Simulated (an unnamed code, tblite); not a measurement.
Removing and adding an electron: Mo2(Me)6 (C6H18Mo2). The state is a singlet with charge 0. Geometry: r2SCAN-D4/def2-SVP. The unnamed code, gas phase; energy differences of separate SCF runs; the oxidised species was run as a doublet alone; the reduced species was run as a doublet alone.

| atom | x (Å) | y (Å) | z (Å) |
| --- | --- | --- | --- |
| Mo1 | -0.895 | -0.603 | 0.238 |
| C2 | -0.205 | -2.585 | 0.201 |
| C3 | -1.473 | 0.069 | 2.141 |
| C4 | -2.255 | -0.129 | -1.289 |
| Mo5 | 0.896 | 0.602 | -0.239 |
| C6 | 1.184 | 1.791 | 1.467 |
| C7 | 0.347 | 1.676 | -1.957 |
| C8 | 2.402 | -0.823 | -0.563 |
| H9 | 0.471 | -2.719 | 1.069 |
| H10 | 0.360 | -2.872 | -0.702 |
| H11 | -1.072 | -3.263 | 0.323 |
| H12 | -0.670 | 0.070 | 2.899 |
| H13 | -2.312 | -0.559 | 2.497 |
| H14 | -1.831 | 1.112 | 2.041 |
| H15 | -2.428 | 0.951 | -1.436 |
| H16 | -3.219 | -0.628 | -1.069 |
| H17 | -1.860 | -0.531 | -2.243 |
| H18 | 0.294 | 2.354 | 1.799 |
| H19 | 2.011 | 2.499 | 1.267 |
| H20 | 1.483 | 1.127 | 2.301 |
| H21 | 1.230 | 2.241 | -2.316 |
| H22 | -0.443 | 2.398 | -1.676 |
| H23 | -0.051 | 1.059 | -2.781 |
| H24 | 2.158 | -1.361 | -1.500 |
| H25 | 2.513 | -1.582 | 0.231 |
| H26 | 3.364 | -0.294 | -0.702 |

In the def2 sets Mo takes a core potential; there is no spin–orbit coupling. The xTB rows come from tblite. HOMO above LUMO, or a gap near zero within one spin, warns that the state may not be the lowest or that an electron is smeared out.

Problem. Estimate orbital energies and vertical ionisation energies and electron affinities at: GFN1-xTB; GFN2-xTB; PBE-D4/def2-TZVP; PBE0-D4/def2-TZVP.

Solution. 
```
            level  −HOMO (eV)  vertical IE (eV)  −LUMO (eV)  vertical EA (eV)  HOMO–LUMO gap (eV)  IE − EA (eV)                                                                                                                                                        remarks
         GFN1-xTB       10.65             12.92        8.40              6.19                2.25          6.73                                                                                                                                                              –
         GFN2-xTB        8.70             11.11        6.75              4.61                1.95          6.50                                                                                                                                                              –
 PBE-D4/def2-TZVP        5.18              7.64        2.16              0.08                3.01          7.56  HOMO above zero (-1 doublet), gap within one spin near zero (+1 doublet), gap within one spin near zero (-1 doublet), restricted SCF unstable in HF (singlet)
PBE0-D4/def2-TZVP        6.23              7.67        1.36              0.19                4.88          7.48                                                                                          HOMO above zero (-1 doublet), restricted SCF unstable in HF (singlet)
```

   A HOMO above zero means that the electron is unbound at that level or that self-interaction error raises the level; the energy of removing that electron tells which. Raw xTB energy differences between charge states are shifted by several eV; the methods need an empirical correction for them. Sets without diffuse functions give affinities that are too small.

Wall-clock times with 26 atoms in the input: PBE-D4/def2-TZVP single point in the unnamed code (3 runs), 9 s to 1.8 min each on 4 threads; PBE0-D4/def2-TZVP single point in the unnamed code (3 runs), 23 s to 3.5 min each on 4 threads. They ran on Arm Neoverse V1. The times give a sense of scale, and aren't a controlled comparison. The hosts were shared, and the unnamed code was a development build.
